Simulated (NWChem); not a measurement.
C2H4BNO2; SMILES NB1OC=CO1

```xyz
10

N      0.0000     0.0000    -2.0807
B      0.0000     0.0000    -0.6817
O      0.0000    -1.1396     0.1148
C      0.0000    -0.6699     1.4011
C      0.0000     0.6699     1.4011
O      0.0000     1.1396     0.1148
H      0.0000     0.8523    -2.6201
H      0.0000    -0.8523    -2.6201
H      0.0000    -1.3903     2.2159
H      0.0000     1.3903     2.2159
```
Atoms are numbered in this order, from 1.

All runs: NWChem. Pople sets run with spherical d functions. Geometry: optimised at PBE0/def2-SVP. GIAO values for the isolated, static molecule; σ is the absolute isotropic shielding, δ = σ(reference) − σ with the isolated reference molecule computed at the same levels (11B: boron trifluoride, 13C: tetramethylsilane, 1H: tetramethylsilane, 15N: ammonia, 17O: water).

Predict the results for Hartree-Fock/6-31G*. Quantities: δ N1 (ppm); δ B2 (ppm); δ O3 (ppm); δ C4 (ppm); δ H7 (ppm); δ H9 (ppm).


| Property | Value |
|---|---|
| δ N1 (ppm) | 21.3 |
| δ B2 (ppm) | 14.0 |
| δ O3 (ppm) | 99.2 |
| δ C4 (ppm) | 128.8 |
| δ H7 (ppm) | 1.74 |
| δ H9 (ppm) | 6.72 |
